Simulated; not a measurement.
Reactions of CH6BIOSi (`CB[SiH](O)I`).

Calculated with an electronic-structure code (gas phase, PBE0-D4/def2-TZVP geometries, no zero-point term in ΔE). CBS: MP2 limit from def2 TZ/QZ plus the TZ coupled-cluster correction, frozen cores. This one scheme is used for every species. Functionals use def2-TZVPP. def2 core potentials past Kr. For I outer-core shells are correlated without core-valence functions, which leaves a few kJ/mol of doubt a bond. Each species was taken in one conformer, which may not be the lowest.

```json
{"reaction": "`CB[SiH](O)I` + CH₃OH → `CBOC` + `O[SiH2]I`", "CCSD(T)/CBS(def2) (kcal/mol)": "-38.5"}
{"reaction": "`CB[SiH](O)I` + `FCS` → `CBSCF` + `O[SiH2]I`", "CCSD(T)/CBS(def2) (kcal/mol)": "-25.6"}
{"reaction": "`CB[SiH](O)I` + `F[SiH3]` → `O[SiH](I)[SiH2]F` + `BC`", "CCSD(T)/CBS(def2) (kcal/mol)": "?"}
{"reaction": "`CB[SiH](O)I` + CH₄ → `C[SiH](O)I` + `BC`", "CCSD(T)/CBS(def2) (kcal/mol)": "-2.6"}
{"reaction": "`CB[SiH](O)I` + H₂ → `O[SiH2]I` + `BC`", "CCSD(T)/CBS(def2) (kcal/mol)": "?"}
{"reaction": "`CB[SiH](O)I` + `CCS` → `CBSCC` + `O[SiH2]I`", "CCSD(T)/CBS(def2) (kcal/mol)": "?"}
{"reaction": "`CB[SiH](O)I` → `CBI` + `O[SiH]`", "CCSD(T)/CBS(def2) (kcal/mol)": "45.1"}
{"reaction": "`CB[SiH](O)I` + `C=C` → `C=C[SiH](O)I` + `BC`", "CCSD(T)/CBS(def2) (kcal/mol)": "-4.1"}
{"reaction": "`CB[SiH](O)I` + H₂ → `CB[SiH2]O` + HI", "CCSD(T)/CBS(def2) (kcal/mol)": "22.8"}
{"reaction": "`CB[SiH](O)I` + HCl → `CB[SiH](O)Cl` + HI", "CCSD(T)/CBS(def2) (kcal/mol)": "-0.2"}
```

Question: Fill in the missing values. (Best estimate.)

Answer: Computed: `CB[SiH](O)I` + `F[SiH3]` → `O[SiH](I)[SiH2]F` + `BC`: +1.2 kcal/mol; `CB[SiH](O)I` + H₂ → `O[SiH2]I` + `BC`: -5.8 kcal/mol; `CB[SiH](O)I` + `CCS` → `CBSCC` + `O[SiH2]I`: -26.4 kcal/mol.

Largest T1 diagnostic: 0.016, for `O[SiH]`.

Wall-clock times of runs on species here (2 to 14 atoms): PBE0-D4/def2-TZVPP single point (22 runs), 0.05 to 14 s each; PBE0-D4/def2-TZVP relaxation (22 runs), 0.15 s to 1.9 min each; CCSD(T)/def2-TZVPP single point (22 runs), 0.1 s to 6.2 min each; PBE0-D4/def2-TZVP vibrational analysis (16 runs), 0.15 s to 2.7 min each. They ran on 2 to 4 threads of various AMD EPYC, Arm Neoverse and Intel Xeon processors (where recorded). Some hosts were shared with other jobs. The program was a development build.
